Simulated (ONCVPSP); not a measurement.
# Building the ONCV potential for nobelium (No) (LDA (Perdew-Wang 92), scalar-relativistic).

nobelium, optimised norm-conserving Vanderbilt (ONCV), made with ONCVPSP 4.0.1 (LDA (Perdew-Wang 92), scalar-relativistic). Core [Xe] 4f14 5d10, reference 5f14 6s2 6p6 7s2. Waves: 6s+7s: rc 1.80 bohr, ncon 3, nbas 7, qcut 5.2 1/bohr, 2 projectors; 6p: rc 1.85 bohr, ncon 4, nbas 8, qcut 8.2 1/bohr, 2 projectors, debl 0.9 Ha; d scattering state at 0.12 Ha: rc 1.50 bohr, ncon 4, nbas 8, qcut 7.5 1/bohr, 2 projectors, debl 1.9 Ha; 5f: rc 1.35 bohr, ncon 3, nbas 8, qcut 12.3 1/bohr, 2 projectors, debl 3.6 Ha. Local part: polynomial inside 1.30 bohr (lpopt 5, dvloc0 0 Ha). Core correction: Teter function, fcfact 3.25, rcfact 1.75.

In the p channel the program set the typed energies aside and used -0.950, 0.250 Ha.

All-electron outer shells of the reference configuration (LDA (PZ), scalar-relativistic, ld1.x):

```
shell  level (eV)  outermost node (bohr)  outermost maximum (bohr)
   6s      -64.32                   0.64                      1.09
   6p      -25.85                   0.73                      1.35
   5f       -5.94                   0.36                      0.79
   7s       -4.35                   1.45                      3.08
```

Problem. Does the generator finish with these settings?

Solution. Yes, a potential is produced and its reference levels are reproduced.

Problem. Estimate the cutoffs (Ha) at which the residual kinetic energy of the hardest occupied pseudo-wave falls to 1 and 0.1 mHa per electron.

Solution. 61 Ha and 68 Ha.

Problem. Does the potential have ghost states?

Solution. Ghosts flagged at negative energy: d at -98.0 eV; GHOST(+) flagged for s at 10.2 eV, p at 158.0 eV. A true bound ghost makes a file unfit for plane-wave use.

Problem. Which valence shell sets the plane-wave cutoff?

Solution. 5f: 61 Ha for 1 mHa per electron, against 21 Ha for 6p.

Problem. Tests: 5f14 6s2 6p6 7s1; 5f14 6s2 6p6 7s0; 5f13 6s2 6p6 7s0; 5f14 6s2 6p6 7s0 7p1. Which has the largest error in its energy relative to the reference configuration, and how large is it?

Solution. 5f14 6s2 6p6 7s0, with -15 meV (all-electron minus pseudo) on +20.37 eV.

Timing: the ONCVPSP run behind this took 6 s on one thread (processor not recorded).
